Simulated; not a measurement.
```xyz
11

C     0.5550    1.3506    0.1462
Si   -0.5705    0.3919   -0.9629
F     0.1957   -0.9133   -1.5240
Ga   -0.9531   -2.7080    2.0241
O     0.4620   -1.8666    1.2611
H     0.0356    2.2291    0.5396
H     0.8677    0.7216    0.9822
H     1.4408    1.6940   -0.3929
H    -0.9762    1.1724   -2.1603
H    -1.7878   -0.0858   -0.2587
H     0.7308   -1.9858    0.3457
```

Charge 0, multiplicity 1. The bonds changed during the relaxation, so this is another structure than the one it started from.

List the B3LYP/def2-TZVPP orbital energies in eV. (Estimate.)

The calculation gave: Occupied: -10137.42, -1799.68, -1249.12, -1106.34, -1106.33, -1106.25, -671.33, -519.71, -276.43, -149.16, -144.11, -102.50, -102.47, -102.26, -99.49, -99.40, -99.38, -32.26, -26.13, -22.31, -22.31, -22.16, -22.14, -21.99, -19.28, -14.89, -13.25, -12.43, -12.27, -11.93, -11.24, -11.07, -9.50, -9.11, -8.92, -8.29, -6.90. Lowest empty: -1.40, -1.20, 0.18, 0.66, 1.35, 2.04, 2.09, 2.44.

B3LYP here is the variant with VWN-RPA as its local correlation; programs differ in this.
